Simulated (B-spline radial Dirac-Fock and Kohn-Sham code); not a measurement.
Compton profile of Bk²⁹⁺

System: the Bk²⁹⁺ ion, configuration [Xe] 4f14.

The computed values come from a B-spline atomic structure program: the impulse approximation on Dirac-Fock orbitals of the configuration average with a finite nucleus. pz is in atomic units of momentum; subshell profiles are per electron, for a selection of subshells; open shells are spread over both j values by their weights.

```
 pz   J total   J 3p3/2   J 4f7/2   J 5s1/2   J 5p3/2
  0     3.602    0.0354    0.0422     0.188     0.133
0.3     3.593    0.0354    0.0422     0.185     0.133
0.4     3.587    0.0354    0.0422     0.182     0.133
0.5     3.578    0.0354    0.0422     0.179     0.133
0.6     3.568    0.0354    0.0422     0.175     0.133
0.8     3.541    0.0354    0.0422     0.165     0.132
  1     3.506    0.0354    0.0422     0.153     0.131
1.2     3.463    0.0354    0.0422     0.140     0.129
1.4     3.411    0.0354    0.0422     0.126     0.126
1.6     3.352    0.0354    0.0422     0.111     0.122
1.8     3.285    0.0354    0.0422    0.0972     0.117
  2     3.212    0.0354    0.0422    0.0839     0.111
2.5     3.013    0.0353    0.0422    0.0561    0.0910
  3     2.806    0.0352    0.0421    0.0380    0.0686
  4     2.446    0.0348    0.0419    0.0256    0.0319
  5     2.188    0.0340    0.0412    0.0249    0.0165
  7     1.756    0.0312    0.0370    0.0144    0.0138
 10     1.130    0.0239    0.0251   0.00371   0.00469
 15    0.5785    0.0106   0.00887   0.00237   0.00162
 20    0.3342   0.00359   0.00263  0.000551  0.000918
 30    0.1358   0.00155  0.000236  0.000307  0.000125
 40   0.06652   0.00132  2.71e-05  0.000116  0.000108
 60   0.02227  0.000431    < 1e-6  1.17e-05  4.02e-05
100  0.005455  3.58e-05    < 1e-6  7.87e-06  3.31e-06
```

J(0) = 3.602. The 5p3/2 subshell gives the largest part, 15 %.

Mean momentum ⟨p⟩ by subshell (a.u.): 1s1/2 124, 2s1/2 43.9, 2p1/2 56.7, 2p3/2 44.0, 3s1/2 21.6, 3p1/2 25.6, 3p3/2 21.8, 3d3/2 26.2, 3d5/2 25.1, 4s1/2 11.7, 4p1/2 13.2, 4p3/2 11.6, 4d3/2 13.1, 4d5/2 12.7, 4f5/2 14.0, 4f7/2 13.8, 5s1/2 6.59, 5p1/2 7.17, 5p3/2 6.57.
